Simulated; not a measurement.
**Nudged elastic band run: B₁₆N₁₇**

Input:

```yaml
crystal:
  lattice:
    - [10.04, 0.0, 0.0]
    - [-5.02, 8.694895, 0.0]
    - [0.0, 0.0, 13.0]
  atoms:
    - { symbol: B, position: [0.00158788, -0.00087877, 0.07578398] }
    - { symbol: "N", position: [0.16879733, 0.08283382, 0.07586323] }
    - { symbol: B, position: [0.00593914, 0.24575444, 0.10529952] }
    - { symbol: "N", position: [0.17238304, 0.33426345, 0.0817102] }
    - { symbol: B, position: [0.00404157, 0.50663761, 0.08071209] }
    - { symbol: "N", position: [0.16834432, 0.58347226, 0.08002871] }
    - { symbol: B, position: [0.00228437, 0.75130833, 0.07177317] }
    - { symbol: "N", position: [0.16864011, 0.83323675, 0.07390335] }
    - { symbol: B, position: [0.25160233, 2.009e-05, 0.0743043] }
    - { symbol: "N", position: [0.41839571, 0.08301602, 0.07388575] }
    - { symbol: B, position: [0.25247698, 0.25005229, 0.07577629] }
    - { symbol: "N", position: [0.4189193, 0.33331113, 0.07137988] }
    - { symbol: B, position: [0.25234899, 0.49861018, 0.07916238] }
    - { symbol: "N", position: [0.41885114, 0.58350558, 0.07373253] }
    - { symbol: B, position: [0.2522389, 0.75045295, 0.07616034] }
    - { symbol: "N", position: [0.41846373, 0.83323432, 0.07559147] }
    - { symbol: B, position: [0.50125051, -0.00053358, 0.07611138] }
    - { symbol: "N", position: [0.66825452, 0.08337884, 0.07992285] }
    - { symbol: B, position: [0.50030273, 0.24937383, 0.07180515] }
    - { symbol: "N", position: [0.66716119, 0.33322804, 0.07238351] }
    - { symbol: B, position: [0.50167539, 0.49979648, 0.07217529] }
    - { symbol: "N", position: [0.66847855, 0.58315288, 0.07179559] }
    - { symbol: B, position: [0.50193584, 0.74974106, 0.0741979] }
    - { symbol: "N", position: [0.66818973, 0.83281677, 0.07364372] }
    - { symbol: B, position: [0.75310653, -0.00066958, 0.07911607] }
    - { symbol: "N", position: [0.9174593, 0.07929457, 0.08175991] }
    - { symbol: B, position: [0.74507807, 0.24767233, 0.08069972] }
    - { symbol: "N", position: [0.91505209, 0.3366986, 0.09308677] }
    - { symbol: B, position: [0.75128823, 0.50039078, 0.07226043] }
    - { symbol: "N", position: [0.91845929, 0.58450825, 0.07230164] }
    - { symbol: B, position: [0.75185426, 0.74994857, 0.07209535] }
    - { symbol: "N", position: [0.91834926, 0.83269173, 0.07134332] }
    - { symbol: "N", position: [-0.04664372, 0.29841098, 0.19561959], spin: 0.46 }
magnetization:
  spin_polarized: true
basis:
  ecutwfc: 420.0
kpoints:
  mp_grid: { grid: [1, 1, 1] }
hamiltonian:
  xc: lda
scf:
  occupations: { method: gaussian, width: 0.02 }
  lower_state_search: "off"
neb:
  images: 7
  f_tol: 0.05
  initial_path: linear
  max_iterations: 80
  final_atoms:
    - { symbol: B, position: [0.00228437, 0.00130833, 0.07177317] }
    - { symbol: "N", position: [0.16864011, 0.08323675, 0.07390335] }
    - { symbol: B, position: [0.00158788, 0.24912123, 0.07578398] }
    - { symbol: "N", position: [0.16879733, 0.33283382, 0.07586323] }
    - { symbol: B, position: [0.00593914, 0.49575444, 0.10529952] }
    - { symbol: "N", position: [0.17238304, 0.58426345, 0.0817102] }
    - { symbol: B, position: [0.00404157, 0.75663761, 0.08071209] }
    - { symbol: "N", position: [0.16834432, 0.83347226, 0.08002871] }
    - { symbol: B, position: [0.2522389, 0.00045295, 0.07616034] }
    - { symbol: "N", position: [0.41846373, 0.08323432, 0.07559147] }
    - { symbol: B, position: [0.25160233, 0.25002009, 0.0743043] }
    - { symbol: "N", position: [0.41839571, 0.33301602, 0.07388575] }
    - { symbol: B, position: [0.25247698, 0.50005229, 0.07577629] }
    - { symbol: "N", position: [0.4189193, 0.58331113, 0.07137988] }
    - { symbol: B, position: [0.25234899, 0.74861018, 0.07916238] }
    - { symbol: "N", position: [0.41885114, 0.83350558, 0.07373253] }
    - { symbol: B, position: [0.50193584, -0.00025894, 0.0741979] }
    - { symbol: "N", position: [0.66818973, 0.08281677, 0.07364372] }
    - { symbol: B, position: [0.50125051, 0.24946642, 0.07611138] }
    - { symbol: "N", position: [0.66825452, 0.33337884, 0.07992285] }
    - { symbol: B, position: [0.50030273, 0.49937383, 0.07180515] }
    - { symbol: "N", position: [0.66716119, 0.58322804, 0.07238351] }
    - { symbol: B, position: [0.50167539, 0.74979648, 0.07217529] }
    - { symbol: "N", position: [0.66847855, 0.83315288, 0.07179559] }
    - { symbol: B, position: [0.75185426, -5.143e-05, 0.07209535] }
    - { symbol: "N", position: [0.91834926, 0.08269173, 0.07134332] }
    - { symbol: B, position: [0.75310653, 0.24933042, 0.07911607] }
    - { symbol: "N", position: [0.9174593, 0.32929457, 0.08175991] }
    - { symbol: B, position: [0.74507807, 0.49767233, 0.08069972] }
    - { symbol: "N", position: [0.91505209, 0.5866986, 0.09308677] }
    - { symbol: B, position: [0.75128823, 0.75039078, 0.07226043] }
    - { symbol: "N", position: [0.91845929, 0.83450825, 0.07230164] }
    - { symbol: "N", position: [-0.04664372, 0.54841098, 0.19561959] }
  order_check: true
```

Launched with:

```bash
$ dft run input.yaml --threads 2 --pin off --max-ram 5120MiB --backend cpu --events-out ev --progress --plain --runs-dir out
```

Output, in part (warnings, iteration lines):

```
NEB end point (image 0): max|allowed force component| = 2.239e-2 eV/Å (the criterion of neb.relax_end_points is 1.000e-2)
NEB end point (image 8): max|allowed force component| = 2.239e-2 eV/Å (the criterion of neb.relax_end_points is 1.000e-2)
NEB iter   1: max|band force component| = 4.212e0 eV/Å  barrier→ = 1.6956 eV  barrier← = 1.6956 eV  Δτ_max = 0.1805 Å  (138 SCF iters)
NEB iter   2: max|band force component| = 1.865e0 eV/Å  barrier→ = 1.2592 eV  barrier← = 1.2592 eV  Δτ_max = 0.1540 Å  (72 SCF iters)
NEB iter   3: max|band force component| = 1.092e0 eV/Å  barrier→ = 1.3021 eV  barrier← = 1.3021 eV  Δτ_max = 0.1660 Å  (72 SCF iters)
NEB iter   4: max|band force component| = 8.116e-1 eV/Å  barrier→ = 1.3934 eV  barrier← = 1.3934 eV  Δτ_max = 0.1964 Å  (70 SCF iters)
NEB iter   5: max|band force component| = 3.361e0 eV/Å  barrier→ = 1.4404 eV  barrier← = 1.4404 eV  Δτ_max = 0.0947 Å  (70 SCF iters)
NEB iter   6: max|band force component| = 7.312e-1 eV/Å  barrier→ = 1.4513 eV  barrier← = 1.4513 eV  Δτ_max = 0.0600 Å  (67 SCF iters)
NEB iter   7: max|band force component| = 1.798e0 eV/Å  barrier→ = 1.4455 eV  barrier← = 1.4455 eV  CI = image 6  Δτ_max = 0.2000 Å  (63 SCF iters)
NEB iter   8: max|band force component| = 1.870e0 eV/Å  barrier→ = 1.4235 eV  barrier← = 1.4235 eV  CI = image 6  Δτ_max = 0.1896 Å  (70 SCF iters)
[... lines left out ...]
NEB iter   9: max|band force component| = 1.359e0 eV/Å  barrier→ = 1.4221 eV  barrier← = 1.4221 eV  CI = image 6  Δτ_max = 0.1126 Å  (74 SCF iters)
NEB iter  10: max|band force component| = 1.357e-1 eV/Å  barrier→ = 1.4605 eV  barrier← = 1.4605 eV  CI = image 6  Δτ_max = 0.0197 Å  (70 SCF iters)
```

The run converged. The profile has 2 maxima (images 2, 6) with wells between them (image 4): this band takes more than one step, which may be the mechanism or a detour left from its start path. Neighbouring images differ by up to 1.3 eV, so the band resolves the path poorly. By the program's own check the climbing image is of a kind that is not told: a solve is, or may be, on another electronic state. Limits of this set-up: coarse k mesh, slab without dipole correction, a typed lattice constant that wasn't relaxed here.

Final band (atoms are numbered from 1 in the order of the input):

| image | path coordinate (Å) | energy (eV) | B3–N33 (Å) | N28–N33 (Å) | B5–N33 (Å) |
| --- | --- | --- | --- | --- | --- |
| 0 | 0.00 | 0.00 | 1.49 | 1.49 | 2.41 |
| 1 | 0.51 | 0.07 | 1.51 | 1.51 | 2.23 |
| 2 | 1.01 | 0.20 | 1.54 | 1.51 | 1.79 |
| 3 | 1.52 | 0.17 | 2.03 | 1.51 | 1.53 |
| 4 | 2.03 | 0.02 | 2.32 | 1.50 | 1.50 |
| 5 | 2.53 | 0.18 | 2.59 | 1.56 | 1.47 |
| 6 | 3.04 | 1.46 | 3.02 | 2.02 | 1.46 |
| 7 | 3.48 | 0.31 | 3.32 | 2.31 | 1.47 |
| 8 | 3.92 | 0.00 | 3.63 | 2.52 | 1.49 |

Time of the run: 8.7 min on 2 threads of Intel(R) Xeon(R) 6975P-C (Granite Rapids) (shared host), peak memory 2.2 GiB.
